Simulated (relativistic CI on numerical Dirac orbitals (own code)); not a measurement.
Radial Dirac CI calculation of Ts III: levels, rates and radial parameters.

Command:

```sh
python run_levels.py task.json out
```

Input:

```
atom Ts  Z=117  charge=2  electrons=115
nucleus A=294  rms_radius_fm=6.1289
hamiltonian dirac-coulomb  breit=on  qed=on  c_scale=1
orbitals kli  potential=per-configuration
slater_scale 0.85
correlation p86
mixing on
configurations
  [Rn] 5f14 6d10 7s2 7p3
  [Rn] 5f14 6d10 7s2 7p2 7d
  [Rn] 5f14 6d10 7s2 7p2 8s
  [Rn] 5f14 6d10 7s 7p4
  [Rn] 5f14 6d10 7s2 7p2 7f
  [Rn] 5f14 6d10 7s2 7p 7d2
  [Rn] 5f14 6d10 6f2 7s2 7p
  [Rn] 5f14 6d10 7s2 7p2 8p
  [Rn] 5f14 6d10 7s2 7p2 9s
  [Rn] 5f14 6d10 6f 7s2 7p2
  [Rn] 5f14 6d10 7s2 7p2 8d
  [Rn] 5f14 6d10 7p5
  [Rn] 5f14 6d10 7s2 7p2 9p
  [Rn] 5f14 6d10 7s2 7p 7f2
  [Rn] 5f14 6d10 7s 7p3 7d
  [Rn] 5f14 6d10 7s2 7p2 10s
  [Rn] 5f14 5g 6d10 7s2 7p2
  [Rn] 5f14 6d10 7s2 7p2 9d
  [Rn] 5f14 6d10 7s2 7p2 10p
  [Rn] 5f14 6d10 7s2 7p2 8f
  [Rn] 5f14 6d10 6f 7s2 7p 7d
  [Rn] 5f14 6d10 7s2 7p 8s2
  [Rn] 5f14 6d10 7s 7p3 7f
  [Rn] 5f14 6d10 7s2 7p 7d 8s
  [Rn] 5f14 6d10 7s2 7p 7d 7f
  [Rn] 5f14 6d10 7s2 7p 8s 8p
end
```

Hardware: one thread of AMD EPYC 7R43 64-Core, on a shared host. Rates were computed among at most 84 levels.

How large is the problem, and how long does it take?

909 determinants at the lowest M give 909 levels; 264 SCF iterations in all; about 7.2 s of CPU and 0.15 GiB at the peak.
